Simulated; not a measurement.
The numbers below are computed, except where a source is named.
Species: Cf V. Configuration: [Rn] 5f8. Code: a radial shooting solver on a logarithmic mesh with Libxc functionals. Model: Dirac Kohn-Sham, PBEsol, spin-unpolarised, spherical densities, finite nucleus; open shells fill j = l - 1/2 first; Fermi nuclear charge, rms radius 5.84 fm (estimated from 0.836 A^(1/3) + 0.57 fm).

Radial electron density D(r) = 4 pi r^2 rho(r):

| r (bohr) | D(r) (e/bohr) |
|---|---|
| 0.002206 | 78.29 |
| 0.002942 | 101.5 |
| 0.003956 | 126.1 |
| 0.005276 | 146.3 |
| 0.007093 | 157.4 |
| 0.009461 | 155.2 |
| 0.01272 | 143.6 |
| 0.01696 | 137.3 |
| 0.02281 | 151.8 |
| 0.03067 | 181.6 |
| 0.0409 | 191.7 |
| 0.05499 | 167.9 |
| 0.07334 | 158.9 |
| 0.09861 | 186.6 |
| 0.1315 | 171.8 |
| 0.1768 | 123.9 |
| 0.2358 | 136.1 |
| 0.3171 | 122.8 |
| 0.4229 | 65.28 |
| 0.5686 | 48.55 |
| 0.7583 | 39.56 |
| 1.02 | 23.28 |
| 1.371 | 13.38 |
| 1.828 | 5.757 |
| 2.458 | 1.219 |
| 3.278 | 0.1126 |
| 4.408 | 0.003021 |

D(r) has 4 maxima, at r = 0.00781, 0.0384, 0.108, 0.264 bohr, and minima at 0.0164, 0.0672, 0.190 bohr, inside which lie 2.10, 10.77, 30.33 electrons.

Run time: the calculation behind this took 0.26 s of wall time on one thread of Arm Neoverse N1. The host was shared with other jobs, which can slow a run.
